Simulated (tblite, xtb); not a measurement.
Al₂Br₄F₂, singlet, geometry from GFN2-xTB (such geometries of metal compounds can be far from the true shape). Base run: GFN1-xTB (xtb 6.7.1).

Here is a job for xtb.
```
$ xtb mol.xyz --gfn 1 --json

# file mol.xyz
8

Al     1.44833137    -0.00456803     0.00615015
Al    -1.44833137     0.00456803    -0.00615015
F      0.00360269     1.15540306     0.00976137
Br     2.33693806    -0.02457620     2.04644962
Br     2.35434180     0.00977992    -2.02652870
F     -0.00360269    -1.15540306    -0.00976137
Br    -2.35434180    -0.00977992     2.02652870
Br    -2.33693806     0.02457620    -2.04644962
```

Programs used: tblite, xtb; a row that names a program was run with it.

Variants of this job, named by their change:

```json
[
 {"change": "base", "ΔE vs base (mEh)": "0.000", "HOMO-LUMO gap (eV)": "4.64", "G_solv (kcal/mol)": "-", "SCF cycles": "9"},
 {"change": "program = tblite; method = gfn1; option = (--guess, eeq)", "ΔE vs base (mEh)": "-0.003", "HOMO-LUMO gap (eV)": "-", "G_solv (kcal/mol)": "-", "SCF cycles": "-"},
 {"change": "program = tblite; method = gfn1; option = (--alpb, water)", "ΔE vs base (mEh)": "-6.362", "HOMO-LUMO gap (eV)": "-", "G_solv (kcal/mol)": "-", "SCF cycles": "-"},
 {"change": "program = tblite; method = gfn1; option = (--efield, 0,0,0.1)", "ΔE vs base (mEh)": "-0.458", "HOMO-LUMO gap (eV)": "-", "G_solv (kcal/mol)": "-", "SCF cycles": "-"},
 {"change": "file = coord", "ΔE vs base (mEh)": "0.000", "HOMO-LUMO gap (eV)": "4.64", "G_solv (kcal/mol)": "-", "SCF cycles": "9"},
 {"change": "acc = 0.1", "ΔE vs base (mEh)": "0.000", "HOMO-LUMO gap (eV)": "4.64", "G_solv (kcal/mol)": "-", "SCF cycles": "9"},
 {"change": "acc = 30", "ΔE vs base (mEh)": "0.000", "HOMO-LUMO gap (eV)": "4.64", "G_solv (kcal/mol)": "-", "SCF cycles": "7"},
 {"change": "alpb = ether", "ΔE vs base (mEh)": "-21.222", "HOMO-LUMO gap (eV)": "4.59", "G_solv (kcal/mol)": "-13.73", "SCF cycles": "8"},
 {"change": "gbsa = water", "ΔE vs base (mEh)": "-7.672", "HOMO-LUMO gap (eV)": "4.66", "G_solv (kcal/mol)": "-4.94", "SCF cycles": "9"}
]
```

ALPB and GBSA are two models with their own fitted parameters for each solvent, which aren't always the measured dielectric constant.
